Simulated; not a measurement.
Program: an electronic-structure code. Geometries: PBE0-D4/def2-TZVP. ΔE: electronic, gas phase. CCSD(T)/CBS is the MP2 limit (def2-TZVPP, def2-QZVPP) plus CCSD(T) − MP2 in def2-TZVPP, frozen cores. This one scheme is used for every species. DFT in def2-TZVPP. Triplets are unrestricted, without spin–orbit coupling. For Ga outer-core shells are correlated without core-valence functions, which leaves a few kJ/mol of doubt a bond. Scalar relativity is left out up to krypton. One conformer a species, not always the lowest. Close contacts that the SMILES don't draw, and that count in the energies: Ga···S 2.62 Å in `S[CH2][GaH2]`.

Reaction (formal loss of a carbene): `S[CH2][GaH2]` → `[CH2]` (triplet) + `[SH][GaH2]`

CCSD(T)/CBS gives +77.0 kcal/mol.

Another level gave +70.1 kcal/mol. Which?
A. PBE0/def2-TZVPP
B. CCSD/def2-TZVPP
C. B97M-V/def2-TZVPP
D. SCS-MP2/def2-TZVPP

B. CCSD/def2-TZVPP 70.1, PBE0 74.1, B97M-V 75.4, SCS-MP2/def2-TZVPP 76.6 kcal/mol.

What do rigid-rotor, harmonic-oscillator terms from PBE0-D4/def2-TZVP frequencies (298.15 K, 1 bar) make of the CCSD(T)/CBS value? (Best estimate.)

The program gave: ΔZPE = -6.0 kcal/mol, ΔH = +72.5 kcal/mol, ΔS = 162 J/(mol·K), ΔG = +60.9 kcal/mol. Open shells count their whole term as degenerate.

Largest T1 diagnostic among the species: 0.013.

Leaving LDA and LC-ωPBE aside and taking each functional with its dispersion term where it has one, the values, not all of them listed here, spread over 9.8 kcal/mol, from r2SCAN0-D4 to PBE-D4. LDA lies +18.7 kcal/mol from PBE without D4. In def2-TZVPP, CCSD(T) changes the Hartree–Fock value by +38.4 kcal/mol (the triples alone add +3.6 kcal/mol) and MP2 changes it by +41.8 kcal/mol. The D4 term adds +3.0 kcal/mol with B3LYP and +1.5 kcal/mol with PBE0; it sums over pairs of atoms, weighted by their polarisabilities, and B3LYP, whose exchange is more repulsive, gets the larger term.

B3LYP here is the variant with VWN-RPA as its local correlation; programs differ in this.

CCSD(T)/CBS has its own doubt, a few kJ/mol and more with outer-core shells, so smaller differences from it don't rank the levels.

Wall-clock times of runs on species here (3 to 8 atoms): PBE-D4/def2-TZVPP single point (3 runs), 0.5 to 2.7 s each; LC-wPBE/def2-TZVPP single point (2 runs), 0.55 to 2.7 s each; B97M-V/def2-TZVPP single point (3 runs), 1.1 to 11 s each; CCSD(T)/def2-QZVPP single point, 5.5 s; CCSD(T)/def2-TZVPP single point (3 runs), 1 to 63 s each; PBE0-D4/def2-TZVP vibrational analysis (3 runs), 1.9 to 93 s each. They ran on 2 threads of AMD EPYC 7R13 or Arm Neoverse V2 (where recorded). Some hosts were shared with other jobs. The program was a development build.
